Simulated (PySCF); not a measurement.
## EPR parameters of C5F2NO

C₅F₂NO (doublet state).
Atom-mapped SMILES: `[N:1]#[C:2]/[C:3]([F:4])=[C:5]1/[O:6][C:7]=[C:8]1[F:9]`

The calculation used UKS B3LYP, pcH-1 on C F N O, non-relativistic, mean-field spin-orbit, GIAO in PySCF. Geometry: GFN2-xTB, one conformer, isolated molecule. The geometry wasn't refined by DFT: couplings that depend on bond lengths, twists or pyramidal angles can differ widely from those at the functional's own minimum. No stability test was run, so a lower SCF solution isn't excluded.

| Quantity | Value |
| --- | --- |
| g1, g2, g3 | 2.00191, 2.00254, 2.00341 |
| g_iso | 2.00262 |
| Form of g | rhombic: the two nearest values differ by 42 % of g3 − g1 |
| ⟨S²⟩ | 0.7567 (exact 0.7500) |
| α and β electrons | 32, 31 |
| HOMO–LUMO gap, α and β orbitals | 4.85, 2.49 eV |

Hyperfine couplings atom by atom, in G; T1 to T3 are the principal values of the dipolar part; ρ(0) is the spin density at the nucleus (MHz turned into gauss with g_iso; 10 G = 1 mT):

| atom | isotope | a_iso | T1 | T2 | T3 | Mulliken spin population | ρ(0) (bohr⁻³) |
| --- | --- | --- | --- | --- | --- | --- | --- |
| N1 | 14N | 0.2 | -0.5 | -0.4 | 0.9 | 0.03 | 0.0020 |
| C2 | 13C | -1.8 | -0.8 | 0.0 | 0.8 | -0.02 | -0.0045 |
| C3 | 13C | 14.3 | -3.2 | -2.8 | 6.0 | 0.09 | 0.0356 |
| F4 | 19F | 5.7 | -12.8 | -10.4 | 23.3 | 0.01 | 0.0038 |
| C5 | 13C | 24.0 | -3.7 | -0.5 | 4.2 | 0.02 | 0.0599 |
| O6 | 17O | -23.2 | -6.5 | 2.9 | 3.7 | 0.02 | 0.1072 |
| C7 | 13C | 182.8 | -25.2 | -20.4 | 45.6 | 0.83 | 0.4558 |
| C8 | 13C | 5.7 | -9.2 | -3.8 | 13.0 | 0.01 | 0.0142 |
| F9 | 19F | 3.7 | -19.9 | -6.4 | 26.3 | 0.01 | 0.0024 |

Largest spin populations (Mulliken): C7 (+0.83) and C3 (+0.09). No atom but C7 exceeds +0.15.

Under fast tumbling the dipolar parts average out, and these isotropic splittings remain: 1 × 19F (F4, I = 1/2, 2 lines) with 0.57 mT and 1 × 19F (F9, I = 1/2, 2 lines) with 0.37 mT.

The 13C coupling of C7 (512.4 MHz) shows only in satellite lines or after enrichment, since that isotope makes up about 1.07 % of natural carbon.

The 17O coupling of O6 (-65.0 MHz) shows only in satellite lines or after enrichment, since that isotope makes up about 0.038 % of natural oxygen.

On Arm Neoverse V1, one thread, no GPU, on a shared host, this took 50 s (grids of density and orbitals included) and 0.78 GiB of memory at its peak.
